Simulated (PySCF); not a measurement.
Cost against size for one kind of job: GIAO PBE0/pcSseg-1 NMR shielding, non-relativistic, gas phase (PySCF 2.14.0, density-fitted response routines); work: shieldings, ring-centre shieldings, charges and field gradients. Hardware: an Arm Neoverse V2 with one thread, no GPU (shared host). Other jobs ran on the host; a repeat could differ by tens of per cent or more.

| species (SMILES) | atoms | electrons | basis functions | SCF cycles | wall time |
| --- | --- | --- | --- | --- | --- |
| Cc1cscn1 | 11 | 52 | 134 | 14 | 9.6 s |
| CCC1(F)CC1 | 15 | 48 | 147 | 12 | 13 s |
| N[PH2+]c1ccsc1 | 14 | 68 | 168 | 14 | 17 s |
| CC(C)(F)c1ccccc1 | 21 | 74 | 225 | 14 | 46 s |
| C1=CP(N2CCCC2)CC1 | 24 | 84 | 247 | 14 | ? |

Estimate the withheld figures.

`C1=CP(N2CCCC2)CC1`: 52 s.

With all rows, how does the wall time grow with the number of basis functions N?

A straight line through log(time) against log(N) has slope 2.9 between N = 134 and 247, and the rows scatter about it by a factor of about 1.1 (standard error of the fit). This is a fit to these rows, whose iteration counts differ, not the method's formal scaling.
